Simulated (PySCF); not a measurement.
Molecule: `C(C)N1CC=CC1`, C6H11N.

Bonds (- single, = double, # triple, : aromatic): C1-C2, C2-N3, N3-C4, C4-C5, C5=C6, C6-C7, C7-N3. C1 carries H8, H9, H10; C2 carries H11, H12; C4 carries H13, H14; C5 carries H15; C6 carries H16; C7 carries H17, H18.

Frames of a GFN2-xTB Langevin trajectory at 200 K; GIAO PBE0/pcSseg-1 shieldings in PySCF, gas phase, non-relativistic; equivalent atoms averaged within each frame.

Referencing at the same level of theory: $^{13}$C (186.93 ppm) and $^{1}$H (31.72 ppm) vs TMS; $^{15}$N (267.73 ppm) against NH3. The references are static minima.

How do the shifts (ppm) fluctuate along the trajectory?

Answers


```tsv
time (fs)	C5/C6	C4/C7	C2	C1	N3	H15/H16	H13/H14/H17/H18	H11/H12	H8/H9/H10
optimised geometry	135.4	65.1	53.4	18.0	56.0	5.90	3.74	2.56	1.14
250	137.7	66.6	59.6	22.7	52.6	5.95	3.83	2.91	1.89
425	134.7	68.2	53.3	18.5	67.1	6.34	3.91	2.30	1.43
625	139.8	66.6	60.2	16.2	69.0	5.97	4.07	3.05	0.68
800	138.0	69.1	53.4	17.0	53.0	6.50	4.19	2.01	1.10
1000	132.5	67.1	49.8	18.3	60.6	5.87	3.86	2.05	1.01
mean of frames	136.5	67.5	55.3	18.5	60.5	6.13	3.97	2.46	1.22
standard deviation	2.9	1.1	4.5	2.5	7.7	0.28	0.16	0.48	0.46
```

5 frames give an uncertainty of the mean of about the standard deviation over 2.2 at best, since frames this close in time may not be independent; classical motion lacks zero-point vibration, and the reference would need the same averaging.

Time and hardware: 6 timed runs behind this (PBE0/pcSseg-1 NMR shielding; inputs of 18 atoms) took 28 to 41 s of wall time each (median 32 s), on one thread of Arm Neoverse N1 or Intel Xeon Platinum 8488C. The hosts were shared, so the times are rough.
